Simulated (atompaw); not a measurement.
## Varying the PAW (atompaw) potential for Au (Z = 79)

Base potential:

| Quantity | Value |
| --- | --- |
| Element | Au (Z = 79) |
| Generator | atompaw 4.2.0.5 |
| Type | PAW |
| Functional | PBE |
| Relativity | scalar-relativistic |
| Frozen core | [Kr] 4d10 4f14 5s2 |
| Valence charge | 17 |
| Reference configuration | 5p6 5d10 6s1 6p0 |
| Partial waves | 6s (bound): rc 1.95 bohr; 6s channel at 0.5 Ry: rc 2.00 bohr; 5p (bound): rc 1.20 bohr; 6p (bound, empty): rc 2.00 bohr; 5d (bound): rc 2.00 bohr; 5d channel at 4.45 Ry: rc 2.00 bohr |
| Local potential | troulliermartins scheme with l = 3 at 0 Ry, radius 1.85 bohr |
| Core correction | smooth core density matched at 1.95 bohr |
| Augmentation charge | sinc compensation charge, radius 1.65 bohr; PAW radius 2.00 bohr; waves and projectors: custom polynom vanderbiltortho |

Cutoffs, loose and tight: the cutoffs (Ry, on a coarse ladder) from which the occupation-weighted sum of valence levels, in a spherical-Bessel basis at the reference potential, stays within 10 and 1 mRy of its value at 400 Ry. They see the waves, projectors and local potential, not the compensation charge or the core. A dash means not determined.

A true bound ghost makes a file unfit for plane-wave use even where its test errors are small: the radial tests pick states by their node count and pass the ghost by.

```csv
change,outcome,"cutoff, loose","cutoff, tight",bound ghosts
base,generated,55 Ry,70 Ry,s
wave 5d channel at 4.45 Ry: rc 2.00 bohr becomes 5d channel at 0.11 Ry: rc 2.00 bohr,generated,55 Ry,70 Ry,s
"local potential troulliermartins scheme with l = 3 at 0 Ry, radius 1.56 bohr",generated,55 Ry,70 Ry,s
core correction smooth core density matched at 1.80 bohr,generated,55 Ry,70 Ry,s
"core [Kr] 4d10 4f14, valence charge 19; reference 5s2 5p6 5d10 6s0.75 6p0.25; waves now 5s (bound): rc 1.15 bohr; 6s (bound): rc 1.75 bohr; 5p (bound): rc 1.20 bohr; 6p (bound): rc 1.75 bohr; 5d (bound): rc 1.75 bohr; 5d channel at 1.75 Ry: rc 1.60 bohr; local potential troulliermartins scheme with l = 3 at 0 Ry, radius 1.15 bohr; core correction smooth core density matched at 0.90 bohr; augmentation sinc compensation charge, radius 1.75 bohr; PAW radius 1.75 bohr; waves and projectors: custom polynom vanderbiltortho",failed: atompaw: The overlap operator has at least one negative eigenvalue!,–,–,–
"augmentation besselshape compensation charge, radius 1.65 bohr; PAW radius 2.00 bohr; waves and projectors: custom polynom vanderbiltortho",generated,55 Ry,70 Ry,s
functional PBEsol,generated,55 Ry,80 Ry,s
"augmentation sinc compensation charge, radius 1.30 bohr; PAW radius 2.00 bohr; waves and projectors: custom polynom vanderbiltortho",generated,55 Ry,70 Ry,s
wave 6s channel at 0.5 Ry: rc 2.00 bohr becomes 6s channel at 0.5 Ry: rc 1.06 bohr,failed: atompaw: The overlap operator has at least one negative eigenvalue!,–,–,–
"augmentation sinc compensation charge, radius 1.65 bohr; PAW radius 2.00 bohr; waves and projectors: custom polynom2 7 10 vanderbiltortho",generated,140 Ry,over 300 Ry,s
wave 6s (bound): rc 1.95 bohr becomes 6s (bound): rc 1.54 bohr,failed: atompaw: The overlap operator has at least one negative eigenvalue!,–,–,–
```

Run times: 11 timed runs behind this (3 unconverged or failed) lasted 11 to 74 s of wall time each (median 17 s), on one thread (processor not recorded).
